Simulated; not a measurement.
Vertical ionisation energy (eV) of eight compounds of closed-shell metals: PBE beside PBE0, computed with an electronic-structure code for isolated molecules in the bases named; differences from unrounded values. The eight are the first of their class met in an unordered collection, after screening for sound electronic states; none was chosen by its value. Functionals give these values as differences of separate SCF runs (ΔSCF), EOM-CCSD as a root; each molecule has one DFT geometry for both levels.

```tsv
molecule	basis	PBE0	PBE	difference
Zn(Cl)(Et) (C2H5ClZn), SMILES C[CH2][Zn][Cl]	def2-SVPD	10.02	9.82	-0.20
Al(AsH2)(OH)2 (AlAsH4O2), SMILES [OH][Al]([OH])[AsH2]	def2-SVPD	9.61	9.51	-0.10
FGeH3Zn, SMILES [GeH3][Zn][F]	def2-SVPD	10.66	10.52	-0.14
Ga(H)2(OH)(AsH3) (AsGaH6O), SMILES [AsH3].[OH][GaH2] (of its parts, which are bonded in the computed structure), neutral, multiplicity 1	def2-SVPD	9.75	9.41	-0.35
BrHSeZn, SMILES [Zn]([SeH])[Br]	def2-SVPD	9.50	9.22	-0.28
Al(Cl)(Me)(SiH3) (CH₆AlClSi), SMILES [CH3][Al]([SiH3])[Cl]	def2-SVPD	9.48	9.18	-0.30
Ga(H)(F)(Et) (C2H6FGa), SMILES C[CH2][GaH][F]	def2-SVPD	10.15	9.81	-0.34
Al(H)(F)(OEt) (C₂H₆AlFO), SMILES CC[O][AlH][F]	def2-SVPD	10.52	10.16	-0.36
```

PBE lies below PBE0 in 8 and above it in 0 of the eight; the mean signed difference is -0.26 and the largest -0.36 eV.
